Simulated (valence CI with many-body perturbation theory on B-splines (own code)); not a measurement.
Values are calculated unless marked as measured or tabulated.
Cf⁹²⁺ in three bases

Method: valence CI with perturbative core correlation (CI+MBPT): four valence electrons over a frozen Dirac-Fock core [He], radial functions for each j: 9 s, 9 p, 8 d, 6 f, 3 g, 1 h, with the one-electron correlation potential Σ1 (screened to all orders), the two-electron term Σ2, the three-electron term Σ3, Breit, model QED; selected single and double excitations, second order for the rest, scaled by the run's own slope (own B-spline code, finite nucleus).

The last digits are not significant, and no measured levels were compared; by estimate large intervals hold to a few tenths of a per cent, small ones and those within an open d or f shell to about a per cent.

The reference run has the lowest level (2s^2 2p1/2^2) J=0 and an ionisation energy of 36468.3 eV. Its largest variational space holds 20000 state functions.

Levels are named by their leading jj configuration (3d3/2^4 stands for four electrons in 3d with j = 3/2), which in mixed levels can hold well under half, so a name can repeat and another be missing. Letters in brackets count levels of one name in rising energy.

Changed runs:
A. basis 6 s, 6 p, 5 d, 3 f, 1 g
B. basis 5 s, 5 p, 4 d, 2 f

Excitation energies of the reference run in × 10³ cm⁻¹, and shifts in cm⁻¹:

| Level | Reference | A | B |
| --- | --- | --- | --- |
| (2s^2 2p1/2 2p3/2) J=1 | 44194 | +674 | +438 |
| (2s^2 2p1/2 2p3/2) J=2 | 44314 | +943 | +987 |
| (2s 2p1/2^2 2p3/2) J=2 | 48166 | +544 | -178 |
| (2s 2p1/2^2 2p3/2) J=1 | 49232 | +553 | +106 |
| (2s^2 2p3/2^2) J=2 | 89030 | +1185 | +871 |
| (2s^2 2p3/2^2) J=0 | 89810 | +988 | +825 |
| (2s 2p1/2 2p3/2^2) J=2 [a] | 92101 | +815 | -233 |
| (2s 2p1/2 2p3/2^2) J=3 | 92462 | +1501 | +890 |
| (2s 2p1/2 2p3/2^2) J=0 | 93378 | +578 | -162 |
| (2s 2p1/2 2p3/2^2) J=1 [a] | 93640 | +1195 | +571 |
| (2s 2p1/2 2p3/2^2) J=2 [b] | 93661 | +1336 | +992 |
| (2s 2p1/2 2p3/2^2) J=1 [b] | 93722 | +1131 | +544 |
| Ionisation energy (eV) | 36468.3 | +0.12 | +0.032 |

Timing: 3 timed runs behind this needed 4.1 to 14 s of wall time each, on one thread of Arm Neoverse V2. The hosts were shared, so the times are rough.
